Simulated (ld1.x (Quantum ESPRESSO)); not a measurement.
Pseudopotential generation for tin: RRKJ, PW91, scalar-relativistic.

| Property | Result |
| --- | --- |
| Element | Sn |
| Generator | ld1.x (Quantum ESPRESSO) 7.5 |
| Type | norm-conserving RRKJ (Kleinman–Bylander form) |
| Functional | PW91 |
| Relativity | scalar-relativistic |
| Frozen core | [Ar] 3d10 |
| Valence charge | 22 |
| Reference configuration | 4s2 4p6 4d10 5s2 5p2 |
| Partial waves | 4p (bound): rc 1.10 bohr; 4d (bound): rc 1.70 bohr; 4s (bound): rc 0.90 bohr |
| Local potential | the s channel |
| Core correction | none |

Occupied shells without a wave of their own: 5p, 5s. They enter only through the test configuration that unscreens the potential.

All-electron outer shells of the reference configuration (PW91, scalar-relativistic, ld1.x):

```json
{"shell": "3p", "level (eV)": "-698.98", "outermost node (bohr)": "0.14", "outermost maximum (bohr)": "0.30"}
{"shell": "3d", "level (eV)": "-473.61", "outermost node (bohr)": "–", "outermost maximum (bohr)": "0.25"}
{"shell": "4s", "level (eV)": "-133.96", "outermost node (bohr)": "0.40", "outermost maximum (bohr)": "0.74"}
{"shell": "4p", "level (eV)": "-89.73", "outermost node (bohr)": "0.41", "outermost maximum (bohr)": "0.79"}
{"shell": "4d", "level (eV)": "-25.88", "outermost node (bohr)": "0.39", "outermost maximum (bohr)": "0.88"}
{"shell": "5s", "level (eV)": "-10.62", "outermost node (bohr)": "0.98", "outermost maximum (bohr)": "2.01"}
{"shell": "5p", "level (eV)": "-3.74", "outermost node (bohr)": "1.09", "outermost maximum (bohr)": "2.55"}
```

Problem. Does the generator finish with these settings?

Solution. Yes, a potential is produced.

Problem. Estimate the cutoffs (Ry, on a coarse ladder) from which the occupation-weighted sum of valence levels, in a spherical-Bessel basis at the reference potential, stays within 10 and 1 mRy of its value at 400 Ry.

Solution. 180 Ry and 300 Ry.

Problem. Does the potential have ghost states?

Solution. No extra level below or beside the all-electron valence levels (p, d, s, f tested).

Problem. Which valence shell sets the plane-wave cutoff?

Solution. 4s: its level needs 300 Ry to come within 1 mRy, against 180 Ry for 5s.

Problem. Tests: 4s2 4p6 4d10 5s2 5p1; 4s2 4p6 4d10 5s2 5p0; 4s2 4p6 4d10 5s1 5p0; 4s2 4p6 4d10 5s1 5p2; 4s1 4p6 4d10 5s2 5p2; 4s2 4p6 4d10 5s0 5p4; 4s2 4p6 4d10 5s0 5p0. Which has the largest error in its energy relative to the reference configuration, and how large is it?

Solution. 4s2 4p6 4d10 5s0 5p0, with -1209 meV (all-electron minus pseudo) on +93.27 eV.

Cost: the run behind this took 4.5 s of wall time on one thread (processor not recorded).
